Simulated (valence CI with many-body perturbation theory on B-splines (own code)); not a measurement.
# Valence orbitals of Lr XCI

Computed by configuration interaction combined with many-body perturbation theory (CI+MBPT): three valence electrons over a frozen Dirac-Fock core [Ne], radial functions for each j: 11 s, 11 p, 9 d, 7 f, 5 g, 2 h, 1 i, with the one-electron correlation potential Σ1 (screened to all orders), the two-electron term Σ2, the three-electron term Σ3, Breit, model QED; selected single and double excitations, second order for the rest (own B-spline code, finite nucleus).

The last digits are not significant, and no measured levels were compared; by estimate large intervals hold to a few tenths of a per cent, small ones and those within an open d or f shell to about a per cent.

These are the spectroscopic orbitals of the CI (the correlating ones are not listed), shaped by the core and the other valence electrons. h is the expectation value of the core's Dirac-Fock operator, without the valence repulsion; Σ1 is computed up to l = 3 at one energy for each symmetry, that of its lowest orbital but kept below the first core excitation, so for empty shells it is not the orbital's own correlation shift; Breit and QED include the response of the core.

| Orbital | h (hartree) | Σ1 (cm⁻¹) | Breit (cm⁻¹) | QED (cm⁻¹) | ⟨r⟩ (bohr) |
| --- | --- | --- | --- | --- | --- |
| 3s1/2 | -598.6 | -9464 | 174669 | 154486 | 0.1158 |
| 4s1/2 | -320.7 | -3180 | 66016 | 61253 | 0.2179 |
| 5s1/2 | -198.89 | -1460 | 30994 | 29820 | 0.3534 |
| 6s1/2 | -135.14 | -795 | 17183 | 16694 | 0.5217 |
| 3p1/2 | -588.43 | -12933 | 295084 | 33329 | 0.1071 |
| 4p1/2 | -316.56 | -4326 | 111726 | 13035 | 0.2104 |
| 5p1/2 | -196.85 | -2002 | 52033 | 6381 | 0.3468 |
| 6p1/2 | -133.99 | -1095 | 28918 | 3582 | 0.5160 |
| 3p3/2 | -516.58 | -8460 | 122087 | 34203 | 0.1242 |
| 4p3/2 | -287.25 | -3114 | 48789 | 14056 | 0.2335 |
| 5p3/2 | -182.2 | -1501 | 28881 | 7074 | 0.3759 |
| 6p3/2 | -125.66 | -841 | 16419 | 4046 | 0.5510 |
| 3d3/2 | -505.96 | -11533 | 115536 | -1104 | 0.1048 |
| 4d3/2 | -283.21 | -3426 | 43682 | 156 | 0.2154 |
| 5d3/2 | -180.23 | -1556 | 21117 | 201 | 0.3588 |
| 3d5/2 | -491.6 | -8540 | 54386 | 5463 | 0.1097 |
| 4d5/2 | -277.02 | -2499 | 19755 | 2784 | 0.2214 |
| 5d5/2 | -177.04 | -1138 | 9963 | 1520 | 0.3661 |
| 4f5/2 | -275.07 | -2625 | 4381 | -857 | 0.1909 |
| 5f5/2 | -176.07 | -1290 | 3032 | -429 | 0.3363 |
| 4f7/2 | -272.37 | -2313 | 1592 | 614 | 0.1940 |
| 5f7/2 | -174.67 | -1124 | 1082 | 326 | 0.3398 |
| 5g7/2 | -174.53 |  | 105 | -246 | 0.2972 |
| 5g9/2 | -173.72 |  | 30.8 | 190 | 0.2994 |

Among the shells of the start configuration 3s2 3p1, Σ1 is largest in size for 3p1/2, where it is 0.010 % of h.

Lowest root of each symmetry, sizes in configuration state functions:

```csv
J,Parity,Roots,Reference,Variational,Second order,Change by selected CI (cm⁻¹),Change by second order (cm⁻¹)
1/2,even,9,57,7280,837,-13498,0
3/2,even,13,84,12192,1769,-9019,0
5/2,even,12,78,13931,7306,-10323,-1
7/2,even,6,45,12050,13994,-11220,-2
9/2,even,3,22,8750,10239,-9920,-3
1/2,odd,8,65,6911,3038,-12994,0
3/2,odd,12,101,11731,2262,-10850,0
5/2,odd,10,93,13129,8096,-11208,-1
7/2,odd,5,66,11463,10159,-11400,-1
9/2,odd,2,33,8072,5865,-6727,-4
```

Time and hardware: the calculation behind this needed 1.7 min on one thread of Arm Neoverse V1. The host was shared with other jobs, which can slow a run.
